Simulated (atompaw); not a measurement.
Plane-wave convergence, PAW (atompaw) potential for He

```
Element                 : helium (He)
Generator               : atompaw 4.2.0.5
Type                    : PAW
Functional              : LDA (PW92)
Relativity              : scalar-relativistic
Frozen core             : none
Valence charge          : 2
Reference configuration : 1s2
Partial waves           : 1s (bound): rc 0.45 bohr; 1s channel at 4.15 Ry: rc 0.45 bohr; 2p channel at 0.45 Ry: rc 0.45 bohr
Local potential         : bessel scheme, radius 0.40 bohr
Core correction         : none
Augmentation charge     : besselshape compensation charge, radius 0.35 bohr; PAW radius 0.45 bohr; waves and projectors: custom rrkj gramschmidtortho
```

The pseudo-atom Hamiltonian at the reference potential is diagonalised in spherical Bessel functions j_l(qr) that vanish at 20 bohr, with q² up to the cutoff. All-electron valence levels (Ry): 1s -1.1405.

Problem. How do the lowest levels (Ry) of each channel move with the cutoff, and are there ghosts?

Solution.

| cutoff (Ry) | s #1 | p #1 | p #2 | d #1 | f #1 | Σ f·Δε (mRy) |
| --- | --- | --- | --- | --- | --- | --- |
| 8 | -0.6421 | 0.0457 | 0.1275 | 0.0820 | 0.1217 | 997.3 |
| 15 | -0.7980 | 0.0457 | 0.1274 | 0.0820 | 0.1217 | 685.4 |
| 21 | -0.8941 | 0.0457 | 0.1274 | 0.0820 | 0.1217 | 493.2 |
| 35 | -0.9995 | 0.0457 | 0.1273 | 0.0820 | 0.1217 | 282.5 |
| 45 | -1.0432 | 0.0457 | 0.1273 | 0.0820 | 0.1217 | 195.1 |
| 60 | -1.0846 | 0.0457 | 0.1273 | 0.0820 | 0.1217 | 112.3 |
| 90 | -1.1193 | 0.0457 | 0.1273 | 0.0820 | 0.1217 | 42.9 |
| 110 | -1.1288 | 0.0457 | 0.1273 | 0.0820 | 0.1217 | 23.8 |
| 160 | -1.1383 | 0.0457 | 0.1273 | 0.0820 | 0.1217 | 4.8 |
| 200 | -1.1402 | 0.0457 | 0.1273 | 0.0820 | 0.1217 | 1.1 |
| 300 | -1.1407 | 0.0457 | 0.1273 | 0.0820 | 0.1217 | 0.0 |
| 400 | -1.1407 | 0.0457 | 0.1273 | 0.0820 | 0.1217 | 0.0 |

Result: no extra level below or beside the all-electron valence levels (s, p, d, f tested); 10 mRy is reached at 140 Ry and 1 mRy at 230 Ry.

Cost: the atompaw run behind this needed 0.19 s of wall time on one thread (processor not recorded).
